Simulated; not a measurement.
Reactions of C4H11InO3, SMILES `C[O][In]([OH])[O]C(C)C`.

Isolated molecules relaxed with PBE0-D4/def2-TZVP; ΔE leaves out vibrations. CBS: MP2 limit from def2 TZ/QZ plus the TZ coupled-cluster correction, frozen cores. This one scheme is used for every species, atoms too. Functionals use def2-TZVPP. B3LYP here is the variant with VWN-RPA as its local correlation; programs differ in this. No spin–orbit coupling; open shells (•) take unrestricted orbitals. Spin–orbit coupling would lower the free atoms: a little for C, O; strongly for In. def2 core potentials past Kr. Bonds to Br, Ga, In, Mg are less sure, by a few kJ/mol each and by 10 to 20 or more in all where they break to atoms, as the def2 sets lack core-valence functions. Scalar relativity is left out up to krypton. One conformer a species, not always the lowest.

```
                                                                                             reaction  B3LYP-D4 (eV)  ωB97X-V (eV)
                                            `C[O][In]([OH])[O]C(C)C` → `C[O][In]([OH])[OH]` + propene           0.68          0.87
                                      `C[O][In]([OH])[O]C(C)C` + H₂S → `C[O][In]([SH])[O]C(C)C` + H₂O          -0.69         -0.66
              `C[O][In]([OH])[O]C(C)C` + `[Cl][GaH][Br]` → `C[O][In]([OH])[Br]` + `CC(C)[O][GaH][Cl]`          -0.46         -0.45
`C[O][In]([OH])[O]C(C)C` + `C[N](C)[Ga]([F])[SH]` → `C[O][In]([SH])[O]C(C)C` + `C[N](C)[Ga]([OH])[F]`          -0.33         -0.33
                      `C[O][In]([OH])[O]C(C)C` + `[OH][MgH]` → `CC(C)[O][MgH]` + `C[O][In]([OH])[OH]`           0.03          0.04
                                                 `C[O][In]([OH])[O]C(C)C` → 4 C• + 11 H• + In• + 3 O•          73.65         74.11
                                             `C[O][In]([OH])[O]C(C)C` → `C[O][In][OH]`• + `CC(C)[O]`•           2.86          3.22
                `C[O][In]([OH])[O]C(C)C` + `[OH][GaH][F]` → `CC(C)[O][GaH][F]` + `C[O][In]([OH])[OH]`          -0.05         -0.04
```

Question: Give the CCSD(T)/CBS values in the same order. (Estimate.)

Answer: Computed: 0.76, -0.70, -0.41, -0.31, 0.05, 74.32, 3.50, 0.01 eV.

Largest T1 diagnostic: 0.022, for `C[O][In][OH]`•.

Wall times of runs on species here (3 to 19 atoms): PBE0-D4/def2-TZVPP single point (17 runs), 0.2 to 23 s each on 2 to 4 threads, plus one NVIDIA H100 GPU for 6 of the runs; wB97X-V/def2-TZVPP single point (17 runs), 0.45 to 20 s each on 2 to 4 threads, plus one NVIDIA H100 GPU for 6 of the runs; CCSD(T)/def2-TZVPP single point (17 runs), 0.3 s to 9.3 min each on 2 to 4 threads, plus one NVIDIA H100 GPU for 8 of the runs; PBE0-D4/def2-TZVP vibrational analysis (9 runs), 0.8 s to 2.7 min each on 2 to 4 threads. They ran on various AMD EPYC and Arm Neoverse processors (where recorded). Some hosts and some GPUs were shared, so the times are rough. The program was a development build.
